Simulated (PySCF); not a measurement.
AsF₃, triplet, geometry from GFN2-xTB (a higher spin typed on purpose: for a closed-shell molecule this is an excited state). Base run: PBE/cc-pVDZ run with PySCF.

Here is a job for PySCF.
```python
from pyscf import gto, scf, dft

mol = gto.M(
    atom='''
F    -1.75854617   -0.86921053    0.20925575
As    0.07555063   -0.21534643    0.07876260
F     1.94209977    0.34601691   -0.01789853
F    -0.46057259    1.31279719   -0.48015343
''',
    basis='cc-pvdz',
    spin=2,
    verbose=4,
)

mf = dft.UKS(mol)
mf.xc = 'pbe'
mf.kernel()
```

Variants of this job, named by their change:

| change | ΔE vs base (eV) | outcome |
|---|---|---|
| base | 0.00 | converged |
| charge = 2; multiplicity = 3 | - | not converged |
| charge = 0; multiplicity = 7 | - | not converged |
| charge = 1; multiplicity = 4 | - | not converged |
| charge = 1; multiplicity = 2 | 9.35 | converged |
| reference = restricted open-shell | 0.04 | converged |
| charge = 0; multiplicity = 5; reference = restricted open-shell | - | not converged |
| charge = 0; multiplicity = 5 | - | not converged |
| charge = 0; multiplicity = 1 | -1.94 | converged |
| charge = -1; multiplicity = 2 | -3.59 | converged |
| charge = 2; multiplicity = 3; reference = restricted open-shell | - | not converged |
| charge = 0; multiplicity = 7; reference = restricted open-shell | - | not converged |

Open shells are given as the SCF converged; they aren't shown to be the lowest states, and a large step between rows can be another state.

All states are at the same geometry, so the differences are vertical. Another spin state of an ion may lie lower. Anions depend strongly on diffuse functions, and one that lies above the neutral species isn't bound at this level. A row whose <S^2> is well above S(S+1) is a mixture of spin states.
